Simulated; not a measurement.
Bi3+, configuration [Hg].

All-electron calculation, Dirac Kohn-Sham, LDA (Slater exchange, Perdew-Wang correlation), spin-unpolarised, spherical densities, finite nucleus; Fermi nuclear charge, rms radius 5.5211 fm. Program: a radial shooting solver on a logarithmic mesh with Libxc functionals.

Energy parts (eV):
part                       energy
total                  -586721.07
kinetic                 685098.88
electron-nucleus      -1484790.03
Hartree                 223476.23
exchange-correlation    -10506.15

Orbitals (lengths in bohr, moments of r in powers of bohr):
1s1/2: occ. 2; eigenvalue (eV) -90409.66; <r^4> 3.340e-07; <r^2> 0.0003469; <r> 0.01581; <1/r> 103.1
2s1/2: occ. 2; eigenvalue (eV) -16255.89; <r^4> 0.00004760; <r^2> 0.005196; <r> 0.06583; <1/r> 25.55
2p1/2: occ. 2; eigenvalue (eV) -15632.27; <r^4> 0.00002793; <r^2> 0.003646; <r> 0.05390; <1/r> 25.53
2p3/2: occ. 4; eigenvalue (eV) -13315.29; <r^4> 0.00004568; <r^2> 0.004825; <r> 0.06294; <1/r> 20.24
3s1/2: occ. 2; eigenvalue (eV) -3944.638; <r^4> 0.001716; <r^2> 0.03366; <r> 0.1712; <1/r> 9.366
3p1/2: occ. 2; eigenvalue (eV) -3660.252; <r^4> 0.001480; <r^2> 0.03052; <r> 0.1616; <1/r> 9.285
3p3/2: occ. 4; eigenvalue (eV) -3141.602; <r^4> 0.002125; <r^2> 0.03684; <r> 0.1781; <1/r> 7.899
3d3/2: occ. 4; eigenvalue (eV) -2670.756; <r^4> 0.001387; <r^2> 0.02803; <r> 0.1545; <1/r> 7.802
3d5/2: occ. 6; eigenvalue (eV) -2560.689; <r^4> 0.001544; <r^2> 0.02974; <r> 0.1595; <1/r> 7.496
4s1/2: occ. 2; eigenvalue (eV) -926.2522; <r^4> 0.03731; <r^2> 0.1608; <r> 0.3772; <1/r> 3.986
4p1/2: occ. 2; eigenvalue (eV) -802.2686; <r^4> 0.03912; <r^2> 0.1627; <r> 0.3779; <1/r> 3.880
4p3/2: occ. 4; eigenvalue (eV) -674.1898; <r^4> 0.05527; <r^2> 0.1937; <r> 0.4128; <1/r> 3.397
4d3/2: occ. 4; eigenvalue (eV) -471.3064; <r^4> 0.06301; <r^2> 0.2002; <r> 0.4163; <1/r> 3.204
4d5/2: occ. 6; eigenvalue (eV) -447.3918; <r^4> 0.06977; <r^2> 0.2108; <r> 0.4274; <1/r> 3.096
5s1/2: occ. 2; eigenvalue (eV) -185.5733; <r^4> 0.8586; <r^2> 0.7737; <r> 0.8309; <1/r> 1.673
4f5/2: occ. 6; eigenvalue (eV) -183.7839; <r^4> 0.1013; <r^2> 0.2291; <r> 0.4380; <1/r> 2.767
4f7/2: occ. 8; eigenvalue (eV) -178.2875; <r^4> 0.1071; <r^2> 0.2355; <r> 0.4442; <1/r> 2.726
5p1/2: occ. 2; eigenvalue (eV) -142.3421; <r^4> 1.142; <r^2> 0.8805; <r> 0.8838; <1/r> 1.553
5p3/2: occ. 4; eigenvalue (eV) -117.4161; <r^4> 1.692; <r^2> 1.069; <r> 0.9737; <1/r> 1.375
5d3/2: occ. 4; eigenvalue (eV) -56.8601; <r^4> 4.447; <r^2> 1.650; <r> 1.197; <1/r> 1.099
5d5/2: occ. 6; eigenvalue (eV) -53.7848; <r^4> 5.095; <r^2> 1.764; <r> 1.238; <1/r> 1.059
6s1/2: occ. 2; eigenvalue (eV) -40.4275; <r^4> 29.32; <r^2> 4.510; <r> 2.010; <1/r> 0.6419

The highest occupied level is 6s1/2 at -40.428 eV. The electron density at the nucleus is 2.957e+06 e/bohr^3. The density falls to 0.001 e/bohr^3 at r = 3.45 bohr.

Run on one thread of a shared host, so times are rough (Arm Neoverse V2): 0.14 s of CPU time, 0.14 s wall, 14 iterations on 2259 mesh points.
